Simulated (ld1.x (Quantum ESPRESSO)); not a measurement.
Results of a calculation; reference values are marked as such.
**Pseudopotentials across the periodic table**

Generated with ld1.x 7.5 (TM, RRKJ, ultrasoft, PAW), atompaw 4.2 or ONCVPSP 4.0.1. The cutoff is in Ry: for ld1.x and atompaw files where the sum of valence levels is converged to 10 mRy in a Bessel basis, for ONCV files where the hardest occupied wave has 1 mHa per electron of residual kinetic energy. The error is the largest all-electron minus pseudo excitation energy over each file’s own four to seven test configurations (ionisations up to +4, promotions, holes and added fractions of an electron), all of which were solved. The labels leave out finer settings (local radius, basis sizes, second energies), which also bear on the numbers. Spin-polarised tests are not counted. The rows are a selection from randomly drawn settings: files with unsolved tests, undetermined cutoffs or missed reference levels are left out.

A true bound ghost makes a file unfit for plane-wave use even where its test errors are small: the radial tests pick states by their node count and pass the ghost by.

| element | potential | cutoff (Ry) | largest error (meV) | bound ghosts |
| --- | --- | --- | --- | --- |
| H | ultrasoft, revPBE, scalar-relativistic, rc 0.70/0.65 (sp), local smoothed, core correction no, reference 1s0.75 | 30 | 0.0 | none |
| Mg | PAW, PBE, scalar-relativistic, rc 1.30/1.15 (sp), local smoothed, core correction yes, reference 2s2 2p6 3s2 3p0 | 60 | +4.3 | none |
| Mg | TM, PBE, scalar-relativistic, rc 2.70/2.80/2.50 (spd), local smoothed, core correction yes, reference 3s1.75 3p0.25 | 6 | -16 | none |
| Cl | TM, PBE, scalar-relativistic, rc 1.05/0.95 (sp), local smoothed, core correction yes, reference 3s2 3p4.5 | 140 | +104 | none |
| Mn | TM, PBEsol, scalar-relativistic, rc 1.30/0.90/1.20 (spd), local s, core correction no, reference 3s2 3p6 3d5 4s0 4p0 | 140 | +2060 | none |
| Mo | PAW, PBE, scalar-relativistic, rc 3.35/3.35/2.20 (spd), local smoothed, core correction yes, reference 4d5 5s1 5p0 | 21 | -472 | s, p |
| Cm | TM semilocal, LDA (PZ), scalar-relativistic, rc 3.45/3.85/2.65/1.10 (spdf), local f, core correction no, reference 5f7 6d1 7s2 7p0 | 160 | +345 | none |

(1) Fill in the row for Al: TM, PBE, scalar-relativistic, rc 2.15/2.35/2.25 (spd), local p, core correction yes, reference 3s2 3p1.

(2) Fill in the row for F: PAW, PBEsol, scalar-relativistic, rc 0.85/1.80/1.55 (spd), local smoothed, core correction yes, reference 2s2 2p4.

Results:

(1) cutoff 10 Ry, largest error -11 meV, bound ghosts: none.

(2) cutoff 25 Ry, largest error +1332 meV, bound ghosts: none.

Run times: 9 timed runs behind this needed 0.29 to 4.5 s of wall time each (median 1.5 s), on one thread (processor not recorded).
